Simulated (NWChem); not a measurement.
```json
[
 {"": "A", "SMILES": "C1OC=COC=1", "formula": "C4H4O2", "geometry optimised at": "PBE-D3(BJ)/def2-SVP"},
 {"": "B", "SMILES": "FC(Cl)=C=C(Cl)Cl", "formula": "C3Cl3F", "geometry optimised at": "PBE0/def2-SVP"},
 {"": "C", "SMILES": "C1N[SiH2][Si@H]1F", "formula": "CH6FNSi2", "geometry optimised at": "B3LYP/6-31G* (spherical d)"},
 {"": "D", "SMILES": "N#C/C=C\\Cl", "formula": "C3H2ClN", "geometry optimised at": "PBE-D3(BJ)/def2-SVP"}
]
```

Question: Rank by solvation free energy in water, lowest first, as NWChem gives it at M06-2X/6-31G* with SMD on gas-phase geometries. Flexible species stand in one conformer each, which need not be the lowest.

Answer: D (-3.2 kcal/mol), A (-2.3 kcal/mol), C (0.4 kcal/mol), B (2.8 kcal/mol)
